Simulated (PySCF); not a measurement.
Electron correlation in Rn⁺ (radon, charge +1)

[Xe] 4f14 5d10 6s2 6p5, 2P determinant. Computed with PySCF 2.14 in ANO-RCC-VTZP (8s7p5d3f2g, 93 functions), with the spin-free X2C one-electron Hamiltonian (Gaussian nucleus). Frozen: [Xe] 4f14 5d10; 7 electrons correlated.

MP2 pair energies summed by pair of shells (mhartree):

```tsv
pair	energy	share (%)
6p-6p	-68.07	61.9
6s-6p	-36.04	32.8
6s-6s	-5.81	5.3
```

Total MP2 correlation energy: -109.92 mhartree.

Same-spin part -23.70 and opposite-spin part -86.23 mhartree; SCS-MP2 scales them by 1/3 and 6/5 to -111.37 mhartree.
